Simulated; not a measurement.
Results of a calculation; reference values are marked as such.
All-electron atom: the technetium ion Tc3+ in [Ar] 3d10 4s2 4p5.75 4d4.25 (fractional occupations, a model configuration). Level of theory: non-relativistic Kohn-Sham, exchange-only PBE, spin-unpolarised, spherical densities, point nucleus; relativity is left out, which matters for an element this heavy (a radial shooting solver on a logarithmic mesh with Libxc functionals).

Normalised radial functions P(r) = r R(r), r in bohr:

r	2p	3s	5s
0.002761	0.0148	0.1838	0.0305
0.004219	0.0335	0.2631	0.0436
0.006499	0.0757	0.3650	0.0605
0.01001	0.1667	0.4753	0.0788
0.01542	0.3527	0.5544	0.0918
0.02356	0.6941	0.5226	0.0862
0.03629	1.2647	0.2654	0.0429
0.0559	2.0122	-0.2710	-0.0468
0.08611	2.6162	-0.8525	-0.1412
0.1316	2.5318	-0.8342	-0.1276
0.2027	1.5864	0.2522	0.0678
0.3122	0.5259	1.5440	0.2377
0.4809	0.0689	1.5270	0.0259
0.7348	0.0025	0.6040	-0.3448
1.132	0.0000	0.0808	-0.1774
1.743	0.0000	0.0025	0.4724
2.685	0.0000	0.0000	0.7033
4.104	0.0000	0.0000	0.3342
6.321	0.0000	0.0000	0.0435
9.736	0.0000	0.0000	0.0010

2p: eigenvalue -2660.5 eV, 0 radial nodes, <r> = 0.132 bohr, 90 % of the charge inside 0.215 bohr. 3s: eigenvalue -524.51 eV, 2 radial nodes at r = 0.0460, 0.188 bohr, <r> = 0.427 bohr, 90 % of the charge inside 0.630 bohr. 5s (empty): eigenvalue -26.702 eV, 4 radial nodes at r = 0.0457, 0.180, 0.494, 1.28 bohr, <r> = 2.70 bohr, 90 % of the charge inside 3.85 bohr.

The calculation behind this needed 0.07 s on one thread (processor not recorded).
